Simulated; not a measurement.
Reactions of `C=C(F)[SiH2][AlH2]`.

Gas-phase electronic energies from the program, PBE0-D4/def2-TZVP geometries. CBS: MP2 limit from def2 TZ/QZ plus the TZ coupled-cluster correction, frozen cores. This one scheme is used for every species. Functionals use def2-TZVPP. B3LYP here is the variant with VWN-RPA as its local correlation; programs differ in this. For Se outer-core shells are correlated without core-valence functions, which leaves a few kJ/mol of doubt a bond. Scalar relativity is left out up to krypton. Each species was taken in one conformer, which may not be the lowest. Close contacts that the SMILES don't draw, and that count in the energies: O···B 1.68 Å in `BCO`; S···Al 2.54 Å in `[AlH2][O]CS`.

```
                                                                          reaction  B3LYP-D4 (kJ/mol)  PBE0-D4 (kJ/mol)  CCSD(T)/CBS(def2) (kJ/mol)
    `C=C(F)[SiH2][AlH2]` + `C[SiH](N)Cl` → `C[SiH](Cl)[NH][AlH2]` + `C=C(F)[SiH3]`               -105               -89                        -105
                           `C=C(F)[SiH2][AlH2]` + NH₃ → `C=C(F)[SiH2]N` + `[AlH3]`                -47               -32                         -44
                         `C=C(F)[SiH2][AlH2]` + `BCO` → `BCO[SiH2][AlH2]` + `C=CF`                -84               -67                         -74
                     `C=C(F)[SiH2][AlH2]` + `OCS` → `[AlH2][O]CS` + `C=C(F)[SiH3]`               -165              -155                        -163
               `C=C(F)[SiH2][AlH2]` + `O[SiH3]` → `C=C(F)[SiH2]O` + `[AlH2][SiH3]`                 -8                -8                          -6
                               `C=C(F)[SiH2][AlH2]` + H₂ → `C=C[SiH2][AlH2]` + H–F                -82               -88                         -97
                               `C=C(F)[SiH2][AlH2]` + H₂ → `[AlH2][SiH3]` + `C=CF`                -26               -27                         -25
            `C=C(F)[SiH2][AlH2]` + `N=C(N)O` → `N=C(O)[NH][AlH2]` + `C=C(F)[SiH3]`               -108               -92                        -109
`C=C(F)[SiH2][AlH2]` + `N[SiH2][SiH3]` → `[AlH2][NH][SiH2][SiH3]` + `C=C(F)[SiH3]`               -109               -93                        -108
                      `C=C(F)[SiH2][AlH2]` + H₂Se → `C=C(F)[SiH2][SeH]` + `[AlH3]`                -57               -51                         -58
```

Largest T1 diagnostic: 0.014, for `N=C(O)[NH][AlH2]`.

Wall-clock times of runs on species here (2 to 13 atoms): PBE0-D4/def2-TZVPP single point (24 runs), 0.05 to 7.5 s each on 2 to 4 threads; B3LYP-D4/def2-TZVPP single point (24 runs), 0.1 to 11 s each on 2 to 4 threads; PBE0-D4/def2-TZVP relaxation (24 runs), 0.15 s to 2.4 min each on 2 to 4 threads, plus one NVIDIA H100 GPU for one of the runs; CCSD(T)/def2-TZVPP single point (24 runs), 0.1 s to 7.4 min each on 2 to 4 threads, plus one NVIDIA H100 GPU for 2 of the runs; PBE0-D4/def2-TZVP vibrational analysis (15 runs), 0.15 s to 3.9 min each on 2 threads, plus one NVIDIA H100 GPU for one of the runs. They ran on various AMD EPYC, Arm Neoverse and Intel Xeon processors (where recorded). Some hosts and some GPUs were shared with other jobs. The program was a development build.
